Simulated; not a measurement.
Reaction (substitution at a C–O bond): `NC(O)O[SiH3]` + `SS` → `NC(O)SS` + `O[SiH3]`

Computed with an electronic-structure code on PBE0-D4/def2-TZVP structures; ΔE is electronic, products minus reactants. CCSD(T)/CBS is the MP2 limit (def2-TZVPP, def2-QZVPP) plus CCSD(T) − MP2 in def2-TZVPP, frozen cores. This one scheme is used for every species. Functionals use def2-TZVPP. B3LYP here is the variant with VWN-RPA as its local correlation; programs differ in this. Each species was taken in one conformer, which may not be the lowest.

| level | ΔE (kJ/mol) | difference from CCSD(T)/CBS |
| --- | --- | --- |
| PBE-D4 | -20.3 | -6.5 |
| PBE0-D4 | -14.0 | -0.2 |
| B3LYP-D4 | -10.9 | 2.9 |
| ωB97X-V | -5.2 | 8.6 |
| ωB97M-V | -7.9 | 5.9 |
| B2PLYP | -9.3 | 4.5 |
| PBE | -17.3 | -3.5 |
| r2SCAN | -12.6 | 1.2 |
| PBE0 | -11.4 | 2.4 |
| B3LYP | -5.9 | 7.9 |
| SCS-MP2/def2-TZVPP | -10.2 | 3.6 |
| CCSD/def2-TZVPP | -2.6 | 11.2 |
| CCSD(T)/def2-TZVPP | -7.8 | 6.0 |
| HF/def2-QZVPP | 15.9 | 29.7 |
| MP2/def2-QZVPP | -21.1 | -7.3 |
| SCS-MP2/def2-QZVPP | -13.6 | 0.2 |
| CCSD(T)/CBS | -13.8 | 0 |

Largest T1 diagnostic among the species: 0.012.

From PBE to PBE0 (25 % exact exchange), in def2-TZVPP and without D4, ΔE moves by +5.8 kJ/mol. In def2-TZVPP, CCSD(T) changes the Hartree–Fock value by −23.6 kJ/mol (the triples alone add −5.2 kJ/mol) and MP2 changes it by −33.4 kJ/mol. The D4 term adds −5.1 kJ/mol with B3LYP and −2.6 kJ/mol with PBE0; it sums over pairs of atoms, weighted by their polarisabilities, and B3LYP, whose exchange is more repulsive, gets the larger term.

CCSD(T)/CBS has its own doubt, a few kJ/mol and more with outer-core shells, so smaller differences from it don't rank the levels.

Wall-clock times of runs on species here (4 to 12 atoms): PBE-D4/def2-TZVPP single point (4 runs), 0.65 to 13 s each; B3LYP-D4/def2-TZVPP single point (4 runs), 0.85 to 13 s each; wB97X-V/def2-TZVPP single point (4 runs), 1.8 to 19 s each; PBE0-D4/def2-TZVP relaxation (4 runs), 4.2 s to 2.6 min each; MP2/def2-QZVPP single point (3 runs), 4.3 to 70 s each; CCSD(T)/def2-TZVPP single point (4 runs), 2.1 s to 3.7 min each. They ran on 2 to 4 threads of Arm Neoverse V2 (where recorded). Some hosts were shared with other jobs. The program was a development build.
